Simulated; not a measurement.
Results of a calculation; reference values are marked as such.
Neutral lawrencium, configuration [Hg] 5f14 6p5.75 7s2 7p1 6d0.25 (fractional occupations, a model configuration).

Level of theory: scalar-relativistic Kohn-Sham, PBE, spin-unpolarised, spherical densities, point nucleus (a radial shooting solver on a logarithmic mesh with Libxc functionals).

Energy parts (Ry):
part                        energy
total                  -75097.8864
kinetic                 94102.4499
electron-nucleus      -195452.6748
Hartree                 27417.5923
exchange-correlation    -1165.2538

Orbitals (lengths in bohr, moments of r in powers of bohr; <r^-3> diverges for s and p1/2):
| orbital | occ. | eigenvalue (Ry) | <r^2> | <r^-3> |
|---|---|---|---|---|
| 1s | 2 | -11344.85 | 0.0001855 | - |
| 2s | 2 | -2219.913 | 0.002731 | - |
| 2p | 6 | -1751.486 | 0.002641 | 78270 |
| 3s | 2 | -579.9570 | 0.01760 | - |
| 3p | 6 | -453.3575 | 0.02000 | 19870 |
| 3d | 10 | -363.8248 | 0.01686 | 1955 |
| 4s | 2 | -157.2428 | 0.07943 | - |
| 4p | 6 | -116.1854 | 0.09657 | 5542 |
| 4d | 10 | -82.05690 | 0.1042 | 507.6 |
| 4f | 14 | -48.21782 | 0.09723 | 117.9 |
| 5s | 2 | -36.97966 | 0.3192 | - |
| 5p | 6 | -23.72131 | 0.4183 | 1466 |
| 5d | 10 | -11.86770 | 0.5596 | 113.7 |
| 5f | 14 | -1.11318 | 1.186 | 14.77 |
| 6s | 2 | -5.47511 | 1.526 | - |
| 6p | 5.75 | -2.42622 | 2.532 | 219.8 |
| 6d | 0.25 | -0.23843 | 9.586 | 5.492 |
| 7s | 2 | -0.49657 | 12.26 | - |
| 7p | 1 | -0.14266 | 30.51 | 12.97 |

The highest occupied level is 7p at -1.941 eV. Summed over all electrons, <r^2> = 103.9 bohr^2, which gives a Langevin (diamagnetic) susceptibility term of -82.3 x 10^-6 cm^3/mol. The density falls to 0.001 e/bohr^3 at r = 5.28 bohr.

The run behind this took 0.3 s (wall time) on one thread (processor not recorded).
